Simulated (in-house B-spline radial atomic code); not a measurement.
Orbital energies and mean radii along the 44-electron series, configuration [Kr] 4d8. The effective charge is n√(-2ε), a non-relativistic measure. Computed with a radial B-spline atomic code at the basis-set limit: Dirac-Hartree-Fock, average of the configuration, finite nuclei.

```
  ion   Z  energy of 4s1/2 (Eh)  mean radius of 4s1/2 (bohr)  energy of 4p3/2 (Eh)  mean radius of 4p3/2 (bohr)  energy of 3d3/2 (Eh)  mean radius of 3d3/2 (bohr)  energy of 4d3/2 (Eh)  mean radius of 4d3/2 (bohr)  effective charge of 4s1/2
Po40+  84               -93.989                      0.34523               -82.521                      0.36694               -167.85                       0.1505               -74.457                       0.3571                     54.842
At41+  85               -97.936                      0.33895               -85.918                      0.36071               -174.21                      0.14815               -77.688                      0.35058                     55.982
Rn42+  86               -101.98                      0.33286               -89.383                      0.35468               -180.69                      0.14587               -80.987                      0.34429                     57.124
Fr43+  87               -106.11                      0.32694               -92.916                      0.34884                -187.3                      0.14365               -84.353                      0.33821                     58.271
Ra44+  88               -110.34                      0.32117               -96.518                      0.34317               -194.03                      0.14149               -87.788                      0.33234                     59.422
Ac45+  89               -114.67                      0.31556               -100.19                      0.33768               -200.88                      0.13939               -91.291                      0.32665                     60.577
Th46+  90                -119.1                      0.31011               -103.93                      0.33236               -207.85                      0.13734               -94.862                      0.32115                     61.735
```

Task: How does the screening of 4s1/2 change?

Result: Z less the effective charge goes from 29.16 at Z = 84 to 28.26 at Z = 90; as the effective charge is taken from the energy by the non-relativistic formula, relativistic binding enters this too.

Time and hardware: 7 timed runs behind this took 0.46 to 1.3 s of wall time each (median 0.71 s), on one thread (processor not recorded).
